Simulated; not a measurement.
Values are calculated unless marked as measured or tabulated.
Species: As3+. Configuration: [Ar] 3d10 4s1 4d1 (not the ground configuration). Level of theory: Dirac Kohn-Sham, BLYP, spin-unpolarised, spherical densities, point nucleus; open shells fill j = l - 1/2 first (a radial shooting solver on a logarithmic mesh with Libxc functionals).

Unscreened Slater integrals over Kohn-Sham orbitals (hartree). Large and small components are both included. Empty in this configuration: 4p1/2.

integral            value
F0(4d3/2,4d3/2)   0.32495
F2(4d3/2,4d3/2)   0.16997
F0(4d3/2,4s1/2)   0.38567
G2(4d3/2,4s1/2)   0.13480
F0(4d3/2,3d5/2)   0.43418
F2(4d3/2,3d5/2)  0.070073
G2(4d3/2,3d5/2)  0.027858
G4(4d3/2,3d5/2)  0.020189
F0(4d3/2,3d3/2)   0.43444
F2(4d3/2,3d3/2)  0.069726
G0(4d3/2,3d3/2)  0.027702
G2(4d3/2,3d3/2)  0.027908
F0(4d3/2,4p1/2)   0.37289
G1(4d3/2,4p1/2)   0.20729
F0(4s1/2,4s1/2)   0.52578
F0(4s1/2,3d5/2)   0.66375
G2(4s1/2,3d5/2)  0.066631
F0(4s1/2,3d3/2)   0.66427
G2(4s1/2,3d3/2)  0.065834
F0(4s1/2,4p1/2)   0.49014
G1(4s1/2,4p1/2)   0.33104
F0(3d5/2,3d5/2)    1.3721
F2(3d5/2,3d5/2)   0.64731
F4(3d5/2,3d5/2)   0.40519
F0(3d5/2,3d3/2)    1.3766
F2(3d5/2,3d3/2)   0.64928
G2(3d5/2,3d3/2)   0.64819
G4(3d5/2,3d3/2)   0.40576
F0(3d5/2,4p1/2)   0.59307
G3(3d5/2,4p1/2)  0.045459
F0(3d3/2,3d3/2)    1.3811
F2(3d3/2,3d3/2)   0.65129
F0(3d3/2,4p1/2)   0.59348
G1(3d3/2,4p1/2)  0.049998
F0(4p1/2,4p1/2)   0.46177

Timing: the calculation behind this took 0.12 s of wall time on one thread (processor not recorded).
